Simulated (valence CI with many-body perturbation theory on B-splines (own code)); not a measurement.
# Sg LXXVI: magnetic and hyperfine properties of the levels

Computed by valence CI with perturbative core correlation (CI+MBPT): three valence electrons over a frozen Dirac-Fock core [Ar] 3d10, a basis of 11 s, 11 p, 9 d, 7 f, 5 g, 2 h, 1 i functions for each j, with the one-electron correlation potential Σ1 (screened to all orders), the two-electron term Σ2, the three-electron term Σ3, Breit, model QED; selected single and double excitations, second order for the rest (own B-spline code, finite nucleus).

No measured spectrum was set against this ion. As an estimate, large intervals hold to a few tenths of a per cent, small ones and those within an open d or f shell to about a per cent.

A/g_I is the dipole constant over the nuclear g factor μ/I (μ in nuclear magnetons, uniformly magnetised nucleus), B/Q the quadrupole constant per barn. Both hold the static response of the core; the bare values leave it out. Large factors of s and p1/2 electrons are usually good to 5 to 10 %; those of open d and f shells near neutrality can be off by tens of per cent, and small factors of p3/2, d and f electrons come from cancelling terms and can be off by a factor of two or in sign, in half-filled shells by more. B is blank for J = 1/2, where it vanishes, and for nearly pure S terms. Energies count from the lowest level.

Levels are named by their leading jj configuration (3d3/2^4 stands for four electrons in 3d with j = 3/2), which in mixed levels can hold well under half, so a name can repeat and another be missing. Letters in brackets count levels of one name in rising energy.

| Level | E (eV) | g | A/g_I (MHz) | A/g_I bare | B/Q (MHz/b) | B/Q bare |
| --- | --- | --- | --- | --- | --- | --- |
| (4s^2 4p1/2) J=1/2 | 0.0 | 0.647 | 5680000 | 5550000 |  |  |
| (4s 4p1/2^2) J=1/2 | 192.8 | 2.032 | 1.41e+07 | 1.38e+07 |  |  |
| (4s^2 4p3/2) J=3/2 | 697.5 | 1.321 | 250000 | 240000 | 577000 | 565000 |
| (4s 4p1/2 4p3/2) J=3/2 [a] | 865.7 | 1.614 | 2670000 | 2600000 | 474000 | 464000 |
| (4s 4p1/2 4p3/2) J=5/2 | 880.7 | 1.325 | 4100000 | 4000000 | 518000 | 506000 |
| (4s 4p1/2 4p3/2) J=3/2 [b] | 899.2 | 1.014 | 452000 | 439000 | 266000 | 260000 |
| (4s 4p1/2 4p3/2) J=1/2 | 902.2 | 1.301 | -6160000 | -6020000 |  |  |
| (4s^2 4d3/2) J=3/2 | 981.6 | 0.797 | 93100 | 94700 | 112000 | 111000 |
| (4p1/2^2 4p3/2) J=3/2 | 1090.9 | 1.306 | 311000 | 299000 | 543000 | 531000 |
| (4s^2 4d5/2) J=5/2 | 1110.2 | 1.190 | 70600 | 70800 | 105000 | 103000 |
| (4s 4p1/2 4d3/2) J=3/2 [a] | 1135.2 | 0.514 | -1070000 | -1040000 | 106000 | 104000 |
| (4s 4p1/2 4d3/2) J=5/2 | 1149.8 | 1.009 | 4020000 | 3930000 | 78400 | 78200 |
| (4s 4p1/2 4d3/2) J=1/2 | 1171.4 | 0.423 | -6390000 | -6230000 |  |  |
| (4s 4p1/2 4d3/2) J=3/2 [b] | 1176.1 | 1.235 | 3790000 | 3700000 | 72100 | 71100 |
| (4s 4p1/2 4d5/2) J=5/2 [a] | 1280.2 | 1.353 | 1220000 | 1190000 | 100000 | 98000 |
| (4s 4p1/2 4d5/2) J=7/2 | 1292.2 | 1.228 | 2840000 | 2770000 | 54300 | 53400 |
| (4s 4p1/2 4d5/2) J=5/2 [b] | 1301.8 | 1.032 | 28600 | 31200 | 102000 | 100000 |
| (4s 4p1/2 4d5/2) J=3/2 | 1304.2 | 1.118 | -3800000 | -3710000 | 53300 | 52400 |
| (4p1/2^2 4d3/2) J=3/2 | 1355.2 | 0.781 | 128000 | 125000 | 109000 | 108000 |
| (4s^2 4f5/2) J=5/2 | 1394.9 | 0.846 | 20700 | 24000 | 35100 | 31700 |
| (4s^2 4f7/2) J=7/2 | 1437.6 | 1.133 | 42700 | 43800 | 37300 | 31500 |
| (4p1/2^2 4d5/2) J=5/2 | 1498.1 | 1.186 | -5350 | -382 | 87200 | 85500 |
| (4s 4p1/2 4f5/2) J=5/2 [a] | 1562.4 | 0.754 | -512000 | -497000 | 30500 | 27300 |
| (4s 4p3/2^2) J=5/2 | 1569.7 | 1.334 | 2590000 | 2530000 | 56600 | 55000 |
| (4s 4p1/2 4f5/2) J=7/2 | 1575.4 | 0.989 | 2810000 | 2750000 | -6400 | -8910 |
| (4s 4p1/2 4f5/2) J=3/2 | 1582.5 | 0.678 | -3850000 | -3750000 | -4220 | -5550 |
| (4s 4p1/2 4f5/2) J=5/2 [b] | 1585.0 | 1.113 | 2080000 | 2030000 | 65700 | 62600 |
| (4s 4p3/2^2) J=1/2 | 1598.9 | 1.959 | 1.42e+07 | 1.38e+07 |  |  |
| (4s 4p3/2^2) J=3/2 | 1605.1 | 1.160 | -2600000 | -2540000 | -44300 | -43500 |
| (4s 4p1/2 4f7/2) J=7/2 [a] | 1608.5 | 1.220 | 610000 | 598000 | 28500 | 22800 |
| (4s 4p1/2 4f7/2) J=9/2 | 1621.2 | 1.177 | 2210000 | 2160000 | -19200 | -23800 |
| (4s 4p1/2 4f7/2) J=7/2 [b] | 1625.2 | 1.050 | 85900 | 86900 | 65400 | 59700 |
| (4s 4p1/2 4f7/2) J=5/2 | 1627.9 | 1.066 | -2700000 | -2630000 | 5420 | 1530 |
| (4p1/2^2 4f5/2) J=5/2 | 1776.7 | 0.970 | 537000 | 523000 | 2380 | 595 |
| (4p1/2 4p3/2^2) J=3/2 | 1780.7 | 1.447 | -775000 | -760000 | 15300 | 15000 |
| (4p1/2 4p3/2^2) J=5/2 | 1786.3 | 1.055 | 926000 | 901000 | 24700 | 23200 |
| (4p1/2 4p3/2^2) J=1/2 | 1796.4 | 0.654 | 5770000 | 5630000 |  |  |
| (4p1/2^2 4f7/2) J=7/2 | 1826.1 | 1.133 | 11900 | 16000 | 7250 | 1970 |
| (4s 4p3/2 4d3/2) J=3/2 [a] | 1847.1 | 1.267 | 1410000 | 1370000 | 1600 | 740 |
| (4s 4p3/2 4d3/2) J=1/2 [a] | 1847.6 | 2.198 | 6510000 | 6340000 |  |  |

The calculation behind this took 1.7 min of wall time on one thread of Arm Neoverse V2. The host was shared, so the time is rough.
